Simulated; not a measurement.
Exchange energies: the exact (Fock) value of the Kohn-Sham orbitals and density-functional approximations, as 100 (|E| - |E exact|)/|E exact|, negative where the magnitude is too small. Species: Eu2+ [Xe] 4f7; Cm+ [Rn] 5f7 7s2. Method: non-relativistic Kohn-Sham, exchange-only PBE, spin-polarised, spherical densities, point nucleus; computed with a radial shooting solver on a logarithmic mesh with Libxc functionals. Every spin shell is full or empty, so the densities are truly spherical. Functionals are evaluated on that one density, not self-consistently.

functional	Eu2+	Cm+
exact (hartree)	-230.039	-462.135
LDA	-4.21	-3.50
PBE	-0.25	-0.33
RPBE	-0.10	-0.23
OPTX	+1.68	+2.10
AM05	-3.95	-3.34
SOGGA	-1.92	-1.67
B86b	+0.13	-0.01
EV93	-0.29	-0.55
APBE	+0.41	+0.21
TPSS	-0.23	-0.47
revTPSS	-0.79	-0.89
SCAN	+0.21	+0.01
Tao-Mo	-0.70	-0.83
TASK	-1.97	-1.71
MVS	+0.16	+0.03

Of two timed runs behind this, the shorter took 0.37 s of wall time and the longer 0.49 s, on one thread (processor not recorded).
